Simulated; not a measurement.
**How the barrier moves along a series**

Four-centre ligand exchange: in every member these bonds form or tighten: H–O, H–Si; these break or loosen: H–H, O–Si. Only the spectator groups change.

Gas-phase electronic energies, without zero-point energy, by CCSD(T) at an estimated basis limit (MP2 extrapolated from triple and quadruple zeta, plus CCSD(T) − MP2 in triple zeta); the program, def2-TZVPP and QZVPP, frozen cores, on PBE0-D4/def2-TZVP structures. Extrapolation: Hartree–Fock as exp(−7.88 √X), correlation as X^−2.97. All energies, in kcal/mol, count from the separated reactants, without counterpoise correction; the start and end structures are the complexes reached by relaxing down from the saddle, and deeper ones may exist. Brackets give SMILES, or, where every atom is bracketed, only which atoms are joined. Steps whose reference was doubtful or whose search ended elsewhere are left out.

| reactants | products | start structure | saddle | end structure | saddle by PBE0-D4/TZ |
| --- | --- | --- | --- | --- | --- |
| SiHOF₃ ([OH][Si]([F])([F])[F]) + H₂ | SiHF₃ ([F][SiH]([F])[F]) + H₂O | -0.52 | 56.38 | 17.28 | 50.25 |
| SiNH₅O ([NH2][SiH2][OH]) + H₂ | SiNH₅ ([NH2][SiH3]) + H₂O | -0.69 | 55.78 | 16.35 | 49.49 |
| SiH₄O₄ ([OH][Si]([OH])([OH])[OH]) + H₂ | SiH₄O₃ ([OH][SiH]([OH])[OH]) + H₂O | -0.76 | 56.88 | 14.75 | 51.21 |
| Si₂H₆O ([OH][SiH2][SiH3]) + H₂ | Si₂H₆ ([SiH3][SiH3]) + H₂O | -0.76 | 52.91 | 11.00 | 46.29 |
| CH₇NOSi ([CH3][O][SiH2][NH2]) + H₂ | SiNH₅ ([NH2][SiH3]) + CH₄O ([CH3][OH]) | -0.88 | ? | 17.90 | 48.17 |

(1) Fit a straight line of the saddle against the PBE0-D4 saddle to the 4 complete rows, and use it to predict the missing value.

(2) How do the PBE0-D4 saddles lie against the coupled-cluster estimate?

No T1 diagnostic of these runs exceeds 0.014.

For scale, one of the runs: CCSD(T)/def2-TZVPP, 261 basis functions, launched by `dft run in.yaml --threads 4 --pin off --events-out ev --progress --plain --max-ram 9574MiB`. The run took 3.4 min on 4 CPU threads of an Intel Xeon (shared host), with 6.3 GiB of host memory at its peak.

Results:

(1) Means: x̄ = 49.31, ȳ = 55.49. Σ(x − x̄)(y − ȳ) = 11.32 and Σ(x − x̄)² = 13.65, so the slope is 0.830 (correlation 1.00). For x = 48.17: y = 55.49 + 0.830 × (48.17 − (49.31)) = 54.54 kcal/mol. The calculation gives 54.02 kcal/mol, so the line misses by 0.52 kcal/mol.

Above its own start structure that saddle lies 54.90 kcal/mol.

(2) All lower, by 5.67 to 6.61 kcal/mol.
